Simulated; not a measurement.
Values are calculated unless marked as measured or tabulated.
Level of theory: scalar-relativistic Kohn-Sham, LB94 model potential, spin-polarised, spherical densities, finite nucleus; open shells are filled with parallel spins first (spin-orbit coupling, left out, can overturn this in heavy ions); Fermi nuclear charge, rms radius of each element as measured or else 0.836 A^(1/3) + 0.57 fm (a radial shooting solver on a logarithmic mesh with Libxc functionals). Response by self-consistent Sternheimer equations with the Hartree and adiabatic LDA kernel, the relativistic mass of each level held fixed and spin-orbit coupling left out. For heavy and open-shell atoms this level of theory can miss by tens of per cent. Rank Pa3+, Pa2+, Pa4+, Pa5+, Pa, Pa6+, Pa+ (NIST ground configurations) by static dipole polarisability, largest first.

Answer. Pa 121.9, Pa+ 71.34, Pa2+ 19.75, Pa3+ 11.73, Pa4+ 7.887, Pa5+ 6.160, Pa6+ 5.091 bohr^3.

Timing: 7 timed runs behind this needed 1.4 to 4.3 s of wall time each (median 1.5 s), on one thread (processor not recorded).
